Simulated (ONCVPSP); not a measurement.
# Scattering properties, ONCV potential for curium (Cm)

- Element: curium
- Generator: ONCVPSP 4.0.1
- Type: optimised norm-conserving Vanderbilt (ONCV)
- Functional: PBE
- Relativity: fully relativistic
- Frozen core: [Xe] 4f14 5d10
- Valence charge: 18
- Reference configuration: 5f7 6s2 6p6 6d1 7s1.5 (charge +0.5)
- Partial waves: 6s+7s: rc 2.60 bohr, ncon 4, nbas 8, qcut 5 1/bohr, 2 projectors; 6p: rc 2.80 bohr, ncon 4, nbas 8, qcut 5.2 1/bohr, 2 projectors, debl 0.7 Ha; 6d: rc 2.80 bohr, ncon 4, nbas 8, qcut 4 1/bohr, 2 projectors, debl 3.1 Ha; 5f: rc 1.10 bohr, ncon 4, nbas 7, qcut 9.1 1/bohr, 3 projectors, debl 0.9 Ha
- Local potential: polynomial inside 0.85 bohr (lpopt 5, dvloc0 3 Ha)
- Core correction: polynomial model core, fcfact 0.4

Open shells are filled in proportion to 2j + 1.

In the p channel the program set the typed energies aside and used -0.963, 0.250 Ha (j = l + 1/2; the other j can differ).

The phase is arctan(r·R′/R) of the radial function R(r), unwrapped; energies in Ha, scanned from -4 to 5 Ha. A pole is an energy at which the radial function vanishes at the test radius. The pseudo phase is shifted by a multiple of π to meet the all-electron one at the reference energy, and phase errors are pseudo minus all-electron; the curves can meet again beyond the range given. Levels narrower than the energy grid can be missing from the lists of poles. Where the grid stepped over a known ghost or core level, its pole and its step of π were put in at the level’s energy.

Task: For each channel, where are the poles, and over which energies does the pseudopotential scatter like the atom?

Result:

```tsv
channel	radius (bohr)	reference energy (Ha)	poles, all-electron	poles, pseudo	unbroken range about the reference energy with phases within 0.05 rad	phase error 1 Ha above the reference energy (rad)
s	2.64	-0.26	-2.11, 1.76	-2.11, 1.53, 2.47	below 1.7	-0.005
p3/2	2.84	-0.96	-0.81, 2.44	-0.81, 2.37, 4.96	below 3.2	-0.000
p1/2	2.84	-1.40	-1.33, 1.84	-1.33, 1.81	below 2.9	-0.000
d5/2	2.84	-0.17	0.42, 3.82	-1.01, 0.42, 3.81	above -1.0	-0.001
d3/2	2.84	-0.19	0.34, 3.66	-0.40, 0.34, 3.66	above -0.4	-0.000
f7/2	1.12	-0.33	3.63	3.63	the whole range	-0.000
f5/2	1.12	-0.38	3.42	-3.48, 3.42	above -3.5	+0.000
```

Note: ghosts flagged at negative energy: s at -466.3 eV, p3/2 at -261.5 eV, d5/2 at -27.5 eV, f7/2 at -171.4 eV, p1/2 at -191.9 eV and 2 more; GHOST(+) flagged for s at 54.6 eV. A true bound ghost makes a file unfit for plane-wave use.

Phases in the f7/2 channel:

```csv
E (Ha),all-electron,pseudo
-3.98,0.925,0.925
-3.50,0.819,0.820
-3.02,0.669,0.669
-2.54,0.450,0.450
-2.06,0.140,0.140
-1.58,-0.240,-0.240
-1.10,-0.601,-0.601
-0.62,-0.877,-0.877
-0.14,-1.068,-1.068
0.34,-1.201,-1.201
0.82,-1.297,-1.297
1.30,-1.369,-1.369
1.78,-1.426,-1.426
2.26,-1.472,-1.472
2.74,-1.511,-1.511
3.22,-1.545,-1.545
3.70,-1.575,-1.575
4.18,-1.603,-1.603
4.66,-1.630,-1.630
```

Timing: the ONCVPSP run behind this took 9.8 s of wall time on one thread (processor not recorded).
